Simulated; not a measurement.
An input meant for terrylene, `c1cc2cccc3c4ccc5c6cccc7cccc(c8ccc(c(c1)c23)c4c85)c76` (charge 0, singlet; atoms displaced at random, 0.08 Å in each coordinate).

```yaml
crystal:
  periodic: [false, false, false]
  atoms:
    - {symbol: C, position_ang: [5.287532, -2.074530, -0.242887]}
    - {symbol: C, position_ang: [5.759914, -0.962800, -0.090809]}
    - {symbol: C, position_ang: [5.119465, 0.244125, -0.070127]}
    - {symbol: C, position_ang: [5.742647, 1.637557, -0.298418]}
    - {symbol: C, position_ang: [4.918088, 2.676278, -0.219393]}
    - {symbol: C, position_ang: [3.496111, 2.614523, -0.016592]}
    - {symbol: C, position_ang: [2.771740, 1.322838, -0.046956]}
    - {symbol: C, position_ang: [1.356466, 1.379381, -0.128067]}
    - {symbol: C, position_ang: [0.561057, 2.567416, -0.045491]}
    - {symbol: C, position_ang: [-0.868988, 2.278455, 0.099297]}
    - {symbol: C, position_ang: [-1.273204, 1.141484, 0.120795]}
    - {symbol: C, position_ang: [-2.915869, 0.914867, 0.019343]}
    - {symbol: C, position_ang: [-3.748989, 2.125812, 0.110888]}
    - {symbol: C, position_ang: [-5.214545, 2.061055, 0.248675]}
    - {symbol: C, position_ang: [-5.866604, 0.895472, 0.113895]}
    - {symbol: C, position_ang: [-5.066746, -0.401159, 0.211610]}
    - {symbol: C, position_ang: [-5.688052, -1.512929, 0.168028]}
    - {symbol: C, position_ang: [-4.990317, -2.803715, 0.125433]}
    - {symbol: C, position_ang: [-3.439079, -2.666555, 0.161527]}
    - {symbol: C, position_ang: [-2.814798, -1.395967, 0.087878]}
    - {symbol: C, position_ang: [-1.281490, -1.417130, -0.020007]}
    - {symbol: C, position_ang: [-0.630330, -2.478883, -0.002563]}
    - {symbol: C, position_ang: [0.993720, -2.443177, 0.012532]}
    - {symbol: C, position_ang: [1.489197, -1.159286, -0.084797]}
    - {symbol: C, position_ang: [3.015124, -1.011894, 0.004172]}
    - {symbol: C, position_ang: [3.812536, -2.175324, -0.178008]}
    - {symbol: C, position_ang: [3.555635, 0.170946, -0.105319]}
    - {symbol: C, position_ang: [0.754751, -0.007401, -0.115121]}
    - {symbol: C, position_ang: [-0.598859, -0.100640, 0.011613]}
    - {symbol: C, position_ang: [-3.644706, -0.231779, 0.192194]}
    - {symbol: H, position_ang: [5.788234, -3.064934, -0.163585]}
    - {symbol: H, position_ang: [7.033714, -0.784008, -0.160057]}
    - {symbol: H, position_ang: [6.697086, 1.636972, -0.160524]}
    - {symbol: H, position_ang: [5.324474, 3.691779, -0.164775]}
    - {symbol: H, position_ang: [2.856790, 3.572125, -0.063530]}
    - {symbol: H, position_ang: [0.916284, 3.456882, 0.028756]}
    - {symbol: H, position_ang: [-1.439009, 3.351848, 0.053546]}
    - {symbol: H, position_ang: [-3.229619, 3.122973, 0.234801]}
    - {symbol: H, position_ang: [-5.694660, 2.981214, 0.277206]}
    - {symbol: H, position_ang: [-6.888441, 0.727094, 0.297496]}
    - {symbol: H, position_ang: [-6.741595, -1.654575, 0.170001]}
    - {symbol: H, position_ang: [-5.286664, -3.664204, 0.048506]}
    - {symbol: H, position_ang: [-3.066224, -3.605284, 0.125667]}
    - {symbol: H, position_ang: [-1.043701, -3.428898, 0.065130]}
    - {symbol: H, position_ang: [1.546545, -3.169051, 0.052067]}
    - {symbol: H, position_ang: [3.366295, -3.198906, -0.180590]}
basis:
  gaussian: {orbitals: x2c-TZVPPall, fitting: {mean_field: def2-universal-jkfit}, final_grid: {core_spheres: 8, valence_spheres: 7, degree: 23}}
magnetization: {spin_polarized: true, initial_magnetization: 1}
hamiltonian: {xc: {name: BHLYP}}
```

```sh
$ dft run in.yaml --threads 2 --pin off --events-out ev --progress --plain --max-ram 22528MiB --backend cuda --devices 0, --max-vram 18GiB
```

**Question.** Predict how the program answers.

**Answer.** The program refused the input. The number of unpaired electrons doesn't fit the electron count.
```
Error: a molecule whose nuclei and cores have a total charge of 196 cannot have a net charge of 0 together with 1 unpaired electrons
```

Run time: the run behind this (46 atoms in its input) lasted 0.1 s of wall time on one NVIDIA H100 GPU, with 2 threads of AMD EPYC 7R13. The host and GPU were shared, so the time is rough. The program was a development build.
